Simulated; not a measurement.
Two structures of CH4BFO, singlet, reached by relaxing down either side of one saddle point (PBE0-D4/def2-TZVP). Energies are electronic, without zero-point energy. Basis: def2-TZVPP and def2-QZVPP; cores frozen in the correlated methods. Extrapolation: Hartree–Fock as exp(−7.88 √X), correlation as X^−2.97. First:

```
atom    x (Å)    y (Å)    z (Å)
  B1  -0.6979  -0.0215  -0.2668
  C2   0.5559   0.2746   0.6245
  O3  -0.7063  -0.7380  -1.4156
  H4   0.1589  -1.0711  -1.6594
  F5  -1.8830   0.4594   0.1066
  H6   1.4865  -0.1548   0.2491
  H7   0.6953   1.3552   0.7240
  H8   0.3905  -0.1037   1.6376
```

Second:

```
8
angstrom
B -1.8666 -0.1882 -0.9308
C 1.1238 0.1045 0.5461
O -1.5354 -0.8528 -1.8816
H 0.9417 -0.4383 -0.3821
F -2.2345 0.5177 0.0741
H 2.1827 0.0403 0.7946
H 0.8485 1.1523 0.4245
H 0.5399 -0.3353 1.3550
```

Problem. Which bonds change from the first to the second?

Solution. CH₄BFO ([CH3][B]([OH])[F]) → BOF + CH₄; bonds formed: C2–H4; bonds broken: B1–C2, O3–H4.

Problem. Give the saddle point's structure and its height above each. (Judge from chemistry; the value comes from the calculation.)

Solution. The calculation gives: 284.4 kJ/mol above the first and 173.0 kJ/mol above the second (CCSD(T) at an estimated basis limit (MP2 extrapolated from triple and quadruple zeta, plus CCSD(T) − MP2 in triple zeta)).
```
8
angstrom
B -0.9374 -0.0976 -0.4715
C 0.6223 0.1408 0.4347
O -0.7672 -0.7919 -1.5252
H 0.3369 -0.4937 -0.6778
F -1.9017 0.5180 0.1889
H 1.6291 -0.2226 0.1915
H 0.6675 1.2282 0.4586
H 0.3506 -0.2810 1.4008
```

The T1 diagnostic stays at or below 0.016.

Labels in which every atom is bracketed show which atoms are joined, not bond orders.

For scale, one of the runs: CCSD(T)/def2-TZVPP, 180 basis functions, launched by `dft run in.yaml --threads 2 --pin off --events-out ev --progress --plain --max-ram 4352MiB`. The run took 53 s on 2 CPU threads of an Arm Neoverse V2 (shared host), with 1.9 GiB of host memory at its peak.
